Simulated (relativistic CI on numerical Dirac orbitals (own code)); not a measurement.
**Calculated levels, Rg LIV**

Computed by Dirac-Coulomb-Breit CI, KLI orbitals optimised for each configuration, model QED, unscaled Slater integrals (own radial code, finite nucleus).

Configuration list (outside the closed core [Ar] 3d10): 4s2 4p6 4d10 4f12, 4s2 4p6 4d9 4f13, 4s2 4p6 4d10 4f11 5s, 4s2 4p6 4d8 4f14, 4s2 4p6 4d10 4f10 5s2, 4s2 4p5 4d10 4f13, 4s2 4p6 4d10 4f11 5p, 4s2 4p6 4d10 4f10 5s 5p, 4s2 4p6 4d9 4f12 5s, 4s2 4p6 4d10 4f11 5d, 4s2 4p6 4d9 4f11 5s2, 4s2 4p4 4d10 4f14, 4s2 4p6 4d10 4f10 5s 5d, 4s2 4p6 4d10 4f10 5p2, 4s2 4p6 4d8 4f13 5s, 4s 4p6 4d10 4f13, 4s2 4p6 4d10 4f11 5f, 4s2 4p6 4d9 4f12 5p, 4s2 4p5 4d9 4f14, 4s2 4p6 4d10 4f11 6s, 4s2 4p6 4d10 4f11 5g, 4s2 4p6 4d8 4f13 5d, 4s2 4p5 4d10 4f11 5s2, 4s2 4p5 4d10 4f12 5s, 4p6 4d10 4f14, 4s2 4p6 4d10 4f11 6d, 4s 4p6 4d9 4f14, 4s2 4p6 4d10 4f11 7s, 4s2 4p4 4d10 4f13 5s, 4s 4p5 4d10 4f14, 4s2 4p4 4d10 4f13 5p, 4p6 4d10 4f13 5s. Levels of other configurations are missing.

The lowest level is 4s2 4p6 4d10 4f12 3H_6, with 92 % of that term; Hund's rules for 4s2 4p6 4d10 4f12 give 3H with J = 6, in agreement.

```
No.      Configuration  Term  J   E (eV)    %  Landé g  Lifetime (s)
  1  4s2 4p6 4d10 4f12    3H  6    0.000   92    1.144              
  2  4s2 4p6 4d10 4f12    3F  4    2.022   60    1.133      1.40e+04
  3  4s2 4p6 4d10 4f12    1D  2   10.226   53    1.080      4.77e+00
  4  4s2 4p6 4d10 4f12    3P  0   23.570   55               1.39e-01
  5  4s2 4p6 4d10 4f12    3H  5   35.416  100    1.024      1.71e-06
  6  4s2 4p6 4d10 4f12    1G  4   38.099   38    1.032      4.08e-06
  7  4s2 4p6 4d10 4f12    3F  3   38.853  100    1.074      2.17e-06
  8  4s2 4p6 4d10 4f12    3P  2   46.078   57    1.149      2.99e-06
  9  4s2 4p6 4d10 4f12    1I  6   47.603   92    1.003      7.78e-06
 10  4s2 4p6 4d10 4f12    3P  1   50.990  100    1.492      2.93e-06
 11  4s2 4p6 4d10 4f12    3H  4   73.206   71    0.855      1.23e-06
 12  4s2 4p6 4d10 4f12    3F  2   80.134   44    0.909      1.18e-06
 13  4s2 4p6 4d10 4f12    1S  0   96.975   55               8.23e-07
 14       4f11(4I°) 5s   5I°  8  436.350   75    1.208              
 15       4f11(4I°) 5s   3I°  7  439.254   55    1.101      6.14e-08
 16       4f11(2G°) 5s   3G°  5  442.761   47    1.230      6.90e-08
 17       4f11(4F°) 5s   3F°  4  444.413   25    1.046      2.89e-08
 18       4f11(2H°) 5s   3H°  6  445.228   49    1.210      3.70e-08
 19       4f11(2P°) 5s   3P°  2  447.058   40    1.389      1.51e-08
 20       4f11(4G°) 5s   3G°  5  447.152   28    1.059      2.05e-08
 21       4f11(2D°) 5s   3D°  1  447.826   41    0.920      5.39e-09
 22       4f11(2D°) 5s   3D°  3  454.568   61    1.295      3.35e-08
 23       4f11(2D°) 5s   3D°  2  455.630   35    1.011      6.37e-08
 24       4f11(2F°) 5s   3F°  4  458.664   51    1.258      8.77e-08
 25       4f11(2F°) 5s   1F°  3  460.037   27    1.034      1.55e-08
 26       4f11(4I°) 5s   5I°  7  472.039   72    1.148      4.94e-07
 27       4f11(4I°) 5s   5I°  6  473.217   49    1.029      4.20e-07
 28       4f11(4F°) 5s   5F°  5  477.875   38    1.145      1.31e-07
 29       4f11(2H°) 5s   3H°  4  478.116   32    0.999      7.91e-08
 30       4f11(2H°) 5s   3H°  6  479.157   37    1.184      3.06e-07
 31       4f11(4F°) 5s   5F°  4  480.364   30    1.148      6.21e-08
 32       4f11(2K°) 5s   3K°  8  480.514   54    1.117              
 33       4f11(4S°) 5s   5S°  2  480.602   49    1.512      3.49e-08
 34       4f11(2G°) 5s   3G°  3  480.609   34    1.018      2.43e-08
 35       4f11(2H°) 5s   1H°  5  480.636   27    1.062      6.20e-08
 36       4f11(2K°) 5s   3K°  7  481.763   29    1.002      4.21e-08
 37       4f11(4S°) 5s   3S°  1  482.212   44    1.096      8.55e-09
 38       4f11(4G°) 5s   5G°  5  483.528   43    1.211      1.61e-07
 39       4f11(2D°) 5s   3D°  3  484.672   52    1.262      3.64e-08
 40       4f11(4G°) 5s   3G°  4  484.951   34    1.096      3.91e-08
 41       4f11(2D°) 5s   1D°  2  485.712   39    0.993      1.09e-08
 42       4f11(2P°) 5s   3P°  0  485.919   76               1.68e-08
 43       4f11(2P°) 5s   3P°  1  486.927   46    1.295      1.62e-08
 44       4f11(2I°) 5s   3I°  7  487.367   71    1.094      2.77e-08
 45       4f11(2I°) 5s   3I°  6  487.403   57    1.013      2.40e-08
```

Energies count from the lowest computed level; ° marks odd parity; lifetimes are radiative, by E1, M1, E2, M2 decay to levels of this space only; some are left blank where a channel outside the calculation adds to the decay or the decay crosses a small, uncertain gap. Percentages are summed over parent terms; the parents shown are those of the largest component, closed shells are left out there.

The mean weight of the leading LS term, summed over parents, in these 45 levels is 53 %, and that of the leading jj configuration (from the same eigenvectors) 99 %, so jj coupling describes them better and the LS labels are nominal.

At this charge energies of transitions that change n are usually good to better than 1 %, and those within a shell (Δn = 0) to a few per cent.

LS names give the leading component of a level, which can be under half, so a name can repeat, a term be missing and a line seem to break the LS rules.

The calculation behind this took 14 s of wall time on one thread (processor not recorded).
